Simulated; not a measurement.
Coulomb parameter of the 5f shell of the nobelium ion No+ in the model configuration [Rn] 5f13 6d1 7s1, as a second difference U = [E(n + 1) + E(n - 1) - 2 E(n)] / (1)^2 with all orbitals relaxed. "Bare": the charge of the atom changes with n. "Screened": the 6d shell takes up the change at fixed total charge, which measures U(5f,5f) + U(6d,6d) - 2 U(5f,6d). Calculated with a radial shooting solver on a logarithmic mesh with Libxc functionals: Dirac Kohn-Sham, BLYP, spin-unpolarised, spherical densities, finite nucleus; open shells are shared between the two j in proportion to 2j + 1; Fermi nuclear charge, rms radius 5.9 fm (estimated from 0.836 A^(1/3) + 0.57 fm).

case	configuration	E - E(n) (eV)
start	[Rn] 5f13 6d1 7s1	0.000
bare +1	[Rn] 5f14 6d1 7s1	-11.169
bare -1	[Rn] 5f12 6d1 7s1	24.512
screened +1	[Rn] 5f14 7s1	-8.108
screened -1	[Rn] 5f12 6d2 7s1	11.724

U(bare) = 13.343 eV, U(screened by 6d) = 3.616 eV, against the Slater integral F0(5f,5f) = 23.949 eV with frozen orbitals.

Timing: 5 timed runs behind this took 0.26 to 0.34 s of wall time each (median 0.28 s), on one thread (processor not recorded).
